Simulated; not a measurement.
The numbers below are computed, except where a source is named.
Sg III, configuration [Rn] 5f14 6d3 7s1 (the NIST ground configuration).

Level of theory: Dirac Kohn-Sham, revPBE, spin-unpolarised, spherical densities, finite nucleus; open shells fill j = l - 1/2 first; Fermi nuclear charge, rms radius 5.97 fm (estimated from 0.836 A^(1/3) + 0.57 fm) (a radial shooting solver on a logarithmic mesh with Libxc functionals).

Energy parts (hartree):
| part | energy |
|---|---|
| total | -40745.5196 |
| kinetic | 54959.1315 |
| electron-nucleus | -109817.3179 |
| Hartree | 14741.7845 |
| exchange-correlation | -629.1177 |

Orbitals (lengths in bohr, moments of r in powers of bohr; r(90%) holds 90 % of the orbital's charge):
orbital  occ.  eigenvalue (hartree)  r(90%)      <r^2>      <r>   <1/r>
1s1/2       2             -6068.658  0.0205  0.0001705  0.01088   162.6
2s1/2       2             -1201.314  0.0718   0.002446  0.04470   42.72
2p1/2       2             -1167.048  0.0611   0.001613  0.03523   42.99
2p3/2       4             -874.1423  0.0775   0.002764  0.04757   26.91
3s1/2       2             -316.9878   0.175    0.01601   0.1176   15.19
3p1/2       2             -300.6039   0.167    0.01410   0.1093   15.16
3p3/2       4             -230.6855   0.197    0.02008   0.1313   10.88
3d3/2       4             -205.0261   0.175    0.01479   0.1122   10.79
3d5/2       6             -192.2798   0.183    0.01633   0.1184   10.07
4s1/2       2             -87.86716   0.362    0.07237   0.2528   6.495
4p1/2       2             -80.02864   0.361    0.07072   0.2488   6.403
4p3/2       4             -60.56107   0.418    0.09542   0.2897   4.944
4d3/2       4             -48.29596   0.417    0.09162   0.2820   4.774
4d5/2       6             -44.97734   0.432    0.09887   0.2933   4.522
4f5/2       6             -28.83078   0.418    0.08676   0.2738   4.298
4f7/2       8             -27.87855   0.426    0.09001   0.2791   4.203
5s1/2       2             -21.75738   0.714     0.2874   0.5067   2.977
5p1/2       2             -18.38198   0.736     0.3019   0.5181   2.870
5p3/2       4             -13.07996   0.854     0.4067   0.6018   2.304
5d3/2       4              -8.15519   0.936     0.4751   0.6470   2.091
5d5/2       6              -7.38464   0.976     0.5155   0.6740   1.987
6s1/2       2              -3.93553    1.54      1.312    1.084   1.267
6p1/2       2              -2.84174    1.69      1.566    1.181   1.147
6p3/2       4              -1.91770    2.07      2.316    1.436  0.9039
5f5/2       6              -1.78492    1.32     0.8611   0.8523   1.541
5f7/2       8              -1.64896    1.36     0.9119   0.8761   1.498
7s1/2       1              -0.78400    3.84      8.050    2.685  0.4732
6d3/2       3              -0.75919    3.02      4.635    2.005  0.6364
6d5/2       0              -0.69640    3.22      5.239    2.132  0.5953

The highest occupied level is 6d3/2 at -20.659 eV. For comparison, the ionisation energy in NIST's Atomic Spectra Database is 25.8 eV (semi-empirical). In exact Kohn-Sham theory the highest level is minus the ionisation energy, but local and semilocal functionals leave it too shallow, through self-interaction and a potential that decays too fast; potentials with the right tail come closer. The density falls to 0.001 e/bohr^3 at r = 4.06 bohr. The electron density at the nucleus is 2.054e+07 e/bohr^3. Summed over all electrons, <r^2> = 60.42 bohr^2, which gives a Langevin (diamagnetic) susceptibility term of -47.9 x 10^-6 cm^3/mol.

Beside tabulated values, note that spin-unpolarised runs miss the spin-polarisation part of the exchange energy of open shells.

Time and hardware: the run behind this needed 0.23 s of wall time on one thread (processor not recorded).
